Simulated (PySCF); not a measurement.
Ga(Cl)3(OH2) (Cl3GaH2O), SMILES O.[Cl][Ga]([Cl])[Cl] (of its parts, which are bonded in the computed structure), neutral, multiplicity 1. Atoms are numbered in the order given.

```xyz
7

Ga     0.0572     0.0561     0.0000
Cl    -0.9989     0.4728    -1.8533
Cl     2.2054     0.1369     0.0000
Cl    -0.9989     0.4728     1.8533
O     -0.4190    -1.9811     0.0000
H     -0.9748    -2.1467     0.7819
H     -0.9748    -2.1467    -0.7819
```
Charge 0, spin multiplicity 1.

The structure is a stationary point at B3LYP-D3(BJ)/def2-SVP. The structure was generated by enumeration; whether it is a known compound was not checked.

The numbers are results of PySCF with TDDFT-PBE/def2-SVPD, not measurements.

Vertical excitations. The molecule is in vacuum. State labels are in the subgroup Cs.

| state | symmetry | energy (eV) | λ (nm) | f | main pairs |
|---|---|---|---|---|---|
| S1 | A" | 5.27 | 235 | 0.000 | HOMO→LUMO 99 % |
| S2 | A' | 5.49 | 226 | 0.004 | HOMO−1→LUMO 98 % |
| S3 | A" | 5.59 | 222 | 0.028 | HOMO−2→LUMO 87 % |
| S4 | A" | 5.70 | 217 | 0.018 | HOMO−4→LUMO 88 % |
| S5 | A' | 5.73 | 216 | 0.045 | HOMO−3→LUMO 96 % |
| S6 | A' | 5.99 | 207 | 0.071 | HOMO−5→LUMO 98 % |
| S7 | A" | 6.09 | 204 | 0.000 | HOMO→LUMO+1 99 % |
| S8 | A' | 6.40 | 194 | 0.012 | HOMO−1→LUMO+1 92 % |
| S9 | A" | 6.43 | 193 | 0.005 | HOMO−2→LUMO+1 80 %, HOMO−4→LUMO+1 18 % |
| S10 | A' | 6.50 | 191 | 0.001 | HOMO−3→LUMO+1 97 % |
| T1 | A" | 5.03 | 246 | 0 | HOMO→LUMO 99 % |
| T2 | A' | 5.25 | 236 | 0 | HOMO−1→LUMO 99 % |
| T3 | A" | 5.32 | 233 | 0 | HOMO−2→LUMO 99 % |
| T4 | A' | 5.43 | 228 | 0 | HOMO−3→LUMO 99 % |
Triplets are in the Tamm–Dancoff approximation, which puts them higher than full response would, so one can lie above its singlet here.
